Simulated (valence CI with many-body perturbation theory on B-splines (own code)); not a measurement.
**Hs XCVI: calculated level list**

Level of theory: valence CI with perturbative core correlation (CI+MBPT): three valence electrons over a frozen Dirac-Fock core [Ne], radial functions for each j: 11 s, 11 p, 9 d, 7 f, 5 g, 2 h, 1 i, with the one-electron correlation potential Σ1 (screened to all orders), the two-electron term Σ2, the three-electron term Σ3, Breit, model QED; selected single and double excitations, second order for the rest (own B-spline code, finite nucleus).

The last digits are not significant, and no measured levels were compared; by estimate large intervals hold to a few tenths of a per cent, small ones and those within an open d or f shell to about a per cent.

Levels 46 to 70 of 70, with energies above the lowest level, (3s^2 3p1/2) J=1/2. "Leading %" is the weight of the configuration and term that name the level; weights of strongly mixed levels are sums over their largest components and can fall short. In the jj column 3d3/2^4 stands for four electrons in 3d with j = 3/2. Lifetimes count E1, E2, E3, M1 and M2 decay at the calculated energies, and are blank where another channel may lead or the interval is too uncertain; long ones can be off by a factor of two.

| No. | Configuration | Term | J | E (eV) | Leading % | Lifetime | Second component | Leading jj |
| --- | --- | --- | --- | --- | --- | --- | --- | --- |
| 46 | 3s 3p 3d | 4D° | 7/2 | 6039.7 | 50 | 190 fs | 38 % 3s 3p 3d 2F° | 3s 3p3/2 3d5/2 (100 %) |
| 47 | 3s 3p 3d | 2D° | 3/2 | 6049.1 | 45 | 71.7 fs | 34 % 3s 3p 3d 2P° | 3s 3p3/2 3d5/2 (99 %) |
| 48 | 3s 3p 3d | 2F° | 7/2 | 6074.3 | 70 | 8.38 fs | 17 % 3s 3p 3d 4D° | 3s 3p3/2 3d5/2 (100 %) |
| 49 | 3s 3p 3d | 2P° | 1/2 | 6085.3 | 82 | 192 fs | 9 % 3s 3p 3d 4D° | 3s 3p3/2 3d5/2 (99 %) |
| 50 | 3s 3p 3d | 2P° | 3/2 | 6104.0 | 71 | 8.30 fs | 11 % 3s 3p 3d 4P° | 3s 3p3/2 3d5/2 (100 %) |
| 51 | 3s 3p 3d | 2D° | 5/2 | 6106.7 | 61 | 8.72 fs | 22 % 3s 3p 3d 2F° | 3s 3p3/2 3d5/2 (99 %) |
| 52 | 3p 3d2 | 4G° | 5/2 | 6197.7 | 49 | 44.4 fs | 38 % 3p 3d2 2F° | 3p1/2 3d3/2^2 (100 %) |
| 53 | 3p 3d2 | 2P° | 1/2 | 6274.1 | 51 | 13.4 fs | 35 % 3p 3d2 4D° | 3p1/2 3d3/2^2 (100 %) |
| 54 | 3p 3d2 | 2D° | 3/2 | 6277.1 | 43 | 6.85 fs | 31 % 3p 3d2 4F° | 3p1/2 3d3/2^2 (100 %) |
| 55 | 3p2 3d | 4D | 7/2 | 6338.8 | 47 | 15.5 fs | 26 % 3p2 3d 4F | 3p1/2 3p3/2 3d5/2 (91 %) |
| 56 | 3p2 3d | 2G | 9/2 | 6343.7 | 53 | 42.2 fs | 27 % 3p2 3d 4F | 3p1/2 3p3/2 3d5/2 (80 %) |
| 57 | 3p2 3d | 2P | 3/2 | 6356.6 | 50 | 19.2 fs | 18 % 3p2 3d 4P | 3p1/2 3p3/2 3d5/2 (89 %) |
| 58 | 3p2 3d | 2D | 5/2 | 6358.9 | 37 | 32.4 fs | 13 % 3p2 3d 2F | 3p1/2 3p3/2 3d5/2 (79 %) |
| 59 | 3s 3d2 | 4F | 7/2 | 6369.5 | 38 | 23.6 fs | 27 % 3p2 3d 2F | 3s 3d3/2 3d5/2 (50 %) |
| 60 | 3p2 3d | 4P | 5/2 | 6382.8 | 41 | 14.3 fs | 28 % 3p2 3d 2F | 3p1/2 3p3/2 3d5/2 (86 %) |
| 61 | 3s 3d2 | 4F | 5/2 | 6393.6 | 55 | 11.1 fs | 15 % 3s 3d2 4P | 3s 3d3/2 3d5/2 (91 %) |
| 62 | 3p2 3d | 2P | 1/2 | 6394.9 | 36 | 65.3 fs | 29 % 3p2 3d 2S | 3p1/2 3p3/2 3d5/2 (70 %) |
| 63 | 3s 3d2 | 4P | 3/2 | 6405.0 | 81 | 12.4 fs | 9 % 3s 3d2 2D | 3s 3d3/2 3d5/2 (99 %) |
| 64 | 3p2 3d | 2D | 3/2 | 6405.2 | 44 | 16.3 fs | 15 % 3p2 3d 4D | 3p1/2 3p3/2 3d5/2 (81 %) |
| 65 | 3s 3d2 | 4F | 7/2 | 6407.1 | 35 | 11.2 fs | 30 % 3s 3d2 2G | 3s 3d3/2 3d5/2 (65 %) |
| 66 | 3s 3d2 | 2G | 9/2 | 6428.0 | 60 | 7.34 fs | 20 % 3s 3d2 4F | 3s 3d3/2 3d5/2 (80 %) |
| 67 | 3s 3d2 | 2G | 7/2 | 6440.1 | 49 | 7.59 fs | 21 % 3s 3d2 2F | 3s 3d3/2 3d5/2 (75 %) |
| 68 | 3s 3d2 | 2F | 5/2 | 6440.7 | 39 | 6.61 fs | 24 % 3s 3d2 4P | 3s 3d3/2 3d5/2 (73 %) |
| 69 | 3s 3d2 | 2P | 3/2 | 6454.6 | 35 | 6.53 fs | 17 % 3s 3d2 2D | 3s 3d3/2 3d5/2 (70 %) |
| 70 | 3s 3d2 | 2P | 1/2 | 6468.2 | 45 | 6.19 fs | 24 % 3s 3d2 4P | 3s 3d3/2 3d5/2 (69 %) |

Where two levels of one J and parity lie close, their mixing, g and order are uncertain.

The run behind this took 98 s on one thread of Arm Neoverse V2. The host was shared with other jobs.
